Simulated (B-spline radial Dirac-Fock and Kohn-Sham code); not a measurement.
# Subshell cross sections of Db⁵⁺, photon energy 3600 eV

System: dubnium as Db⁵⁺, configuration 1s2 2s2 2p6 3s2 3p6 3d10 4s2 4p6 4d10 4f14 5s2 5p6 5d10 5f14 6s2 6p6 (predicted ground configuration).

Input of the calculation (task.json; shells as n, l, electrons):

```json
{"items": [{
  "Z": 105,
  "q": 5,
  "cfg": [[1, 0, 2], [2, 0, 2], [2, 1, 6], [3, 0, 2], [3, 1, 6], [3, 2, 10], [4, 0, 2], [4, 1, 6], [4, 2, 10], [4, 3, 14], [5, 0, 2], [5, 1, 6], [5, 2, 10], [5, 3, 14], [6, 0, 2], [6, 1, 6]],
  "A": 268,
  "rrms": 5.9599,
  "do": ["binding", "quiet", "photo"],
  "hv": [33.6, 37.9, 63.5, 63.6, 376.0, 418.0, 436.0, 506.0, 714.0, 1110.0, 1210.0, 1480.0, 1580.0, 3600.0, 3850.0, 4350.0, 6780.0, 9700.0, 19200.0, 20700.0, 41600.0, 54200.0, 62600.0, 77900.0]
}]}
```

Command: `python xray_run.py task.json out`

Model: the independent-particle Dirac-Slater model, thresholds from Dirac-Fock. Program: an atomic code on a B-spline grid. The asymmetry parameter β is from the dipole term alone. Kinetic energies are from the vacuum level.

The last column is dσ/dΩ = σ/(4π) · [1 − (β/2) P₂(cos θ)] at θ = 90° from the beam of unpolarised light.

```
subshell  electrons  binding (eV)  kinetic (eV)  σ (kb)     β  dσ/dΩ (kb/sr)
      4s          2        2418.1        1181.9    9.10  1.20          0.941
   4p1/2          2        2196.9        1403.1    9.11  1.17          0.938
   4p3/2          4        1695.7        1904.3    38.6  1.21           4.01
   4d3/2          4        1352.3        2247.7    51.2  1.06           5.16
   4d5/2          6        1266.1        2333.9       ?     ?              ?
   4f5/2          6         813.2        2786.8    47.8  1.08           4.83
   4f7/2          8         789.2        2810.8    59.0  1.07           5.95
      5s          2         635.6        2964.4    3.21  1.37          0.343
   5p1/2          2         540.2        3059.8    3.30  1.55          0.364
   5p3/2          4         407.2        3192.8    10.9  1.43           1.17
   5d3/2          4         266.8        3333.2    11.5  1.27           1.20
   5d5/2          6         247.1        3352.9    15.7  1.43           1.69
   5f5/2          6         85.75        3514.3    6.55  1.14          0.670
   5f7/2          8         82.49        3517.5    7.93  1.12          0.807
      6s          2         148.7        3451.3   0.752  1.41         0.0809
   6p1/2          2         115.3        3484.7   0.684  1.60         0.0762
   6p3/2          4         89.94        3510.1    1.93  1.47          0.210
```

**Question.** What are σ and β for 4d5/2?

**Answer.** σ = 72.1 kb, the largest of all subshells and 21 % of the total, and β = 1.30, which gives dσ/dΩ = 7.60 kb/sr.

Run: 5.8 s of CPU time on 1 thread of Neoverse-V1 (shared host), peak memory 0.47 GiB.
